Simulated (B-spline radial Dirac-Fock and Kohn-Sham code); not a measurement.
# Dipole and non-dipole photoemission parameters of Th³⁺ 5p3/2

System: the Th³⁺ ion, [Rn] 5f1; threshold 207.8 eV (orbital energy of the model). Method: Dirac-Hartree-Slater photoionisation with a Latter tail; cross sections with all multipoles, angular parameters from the dipole term and its interference with E2. Computed with a B-spline atomic structure program.

Input file task.json (cfg lists n, l and occupation; rrms is the nuclear radius in fm):

```json
{"items": [{
  "Z": 90,
  "q": 3,
  "cfg": [[1, 0, 2], [2, 0, 2], [2, 1, 6], [3, 0, 2], [3, 1, 6], [3, 2, 10], [4, 0, 2], [4, 1, 6], [4, 2, 10], [4, 3, 14], [5, 0, 2], [5, 1, 6], [5, 2, 10], [5, 3, 1], [6, 0, 2], [6, 1, 6]],
  "A": 232,
  "rrms": 5.7848,
  "do": "xps",
  "hv": [60, 63.7, 203.0, 292.0, 447.0, 458.0, 577.0, 600, 617.0, 635.0, 731.0, 768.0, 890.0, 1000, 1253.6, 1380.0, 1486.9, 1640.0, 1870.0, 1910.0, 2984.4, 3570.0, 3800.0, 5410.0, 5414.7, 6000, 6190.0, 8750.0, 13300.0, 13600.0]
}]}
```

Run with: `python xray2_run.py task.json out`

For linearly polarised light dσ/dΩ = σ/(4π) [1 + β P₂(cos θ) + (δ + γ cos²θ) sin θ cos φ], with θ from the polarisation vector and φ the angle between the beam and the projection of the electron momentum on the plane normal to the polarisation.

```csv
hν (eV),σ (kb),β,γ,δ
292,208,-0.431,-0.064,0.030
447,134,0.212,-0.017,0.061
458,131,0.249,-0.003,0.060
577,102,0.563,0.133,0.051
600,97.1,0.612,0.156,0.049
617,93.9,0.646,0.171,0.048
635,90.8,0.680,0.187,0.046
731,76.0,0.831,0.255,0.037
768,71.2,0.880,0.275,0.034
890,58.3,1.012,0.318,0.025
1000,49.6,1.105,0.336,0.018
1253.6,36.1,1.260,0.333,0.008
1380,31.3,1.317,0.318,0.004
1486.9,28.0,1.358,0.301,0.002
1640,24.0,1.408,0.273,-0.001
1870,19.4,1.469,0.227,-0.003
1910,18.8,1.478,0.218,-0.004
2984.4,8.81,1.631,0.037,-0.003
3570,6.38,1.675,-0.019,0.000
3800,5.68,1.689,-0.033,0.001
5410,2.87,1.745,-0.036,0.009
5414.7,2.86,1.746,-0.035,0.009
6000,2.33,1.756,-0.007,0.012
6190,?,?,?,?
8750,1.05,1.777,0.233,0.022
13300,0.402,1.763,0.750,0.032
13600,0.381,1.761,0.784,0.033
```

Problem. Give the values at 6190 eV.

Solution. σ = 2.18 kb, β = 1.759, γ = 0.005, δ = 0.013.
